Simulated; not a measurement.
Species: Rf6+. Configuration: [Rn] 5f12. Method: scalar-relativistic Kohn-Sham, SCAN, spin-polarised, spherical densities, finite nucleus; open shells are filled with parallel spins first (spin-orbit coupling, left out, can overturn this in heavy ions); meta-GGA in the generalised Kohn-Sham scheme; Fermi nuclear charge, rms radius 5.95 fm (estimated from 0.836 A^(1/3) + 0.57 fm); computed with a radial shooting solver on a logarithmic mesh with Libxc functionals.

Local quantities along the radius. ELF = 1/(1 + alpha^2) is the electron localisation function; alpha = (tau - tau_W)/tau_unif compares the Pauli kinetic energy density with that of the uniform gas (summed over spins). tau is taken from the large components.

r (bohr),ELF,alpha
0.000484,1.000,0.01282
0.0006508,1.000,0.01478
0.000875,1.000,0.01751
0.001176,1.000,0.02144
0.001582,0.999,0.02736
0.002126,0.999,0.03684
0.002859,0.997,0.05310
0.003874,0.993,0.08456
0.005209,0.979,0.1480
0.007004,0.922,0.2905
0.009416,0.726,0.6149
0.01266,0.422,1.171
0.01702,0.345,1.379
0.02288,0.545,0.9144
0.03077,0.738,0.5956
0.04136,0.683,0.6814
0.05561,0.394,1.240
0.07477,0.440,1.129
0.1005,0.693,0.6657
0.1362,0.507,0.9868
0.1832,0.366,1.317
0.2463,0.694,0.6647
0.3311,0.544,0.9154
0.4452,0.319,1.462
0.5985,0.641,0.7480
0.8047,0.516,0.9675
1.082,0.480,1.040
1.454,0.554,0.8980
1.956,0.341,1.391
2.629,0.038,5.034
3.535,0.000,47.75

On this mesh the ELF has minima near r = 0.017, 0.065, 0.16, 0.45, 0.94 bohr, which separate the shells, and maxima near 0.036 (0.75), 0.10 (0.69), 0.28 (0.70), 0.60 (0.64), 1.5 (0.55).

Cost: the run behind this took 0.34 s on one thread (processor not recorded).
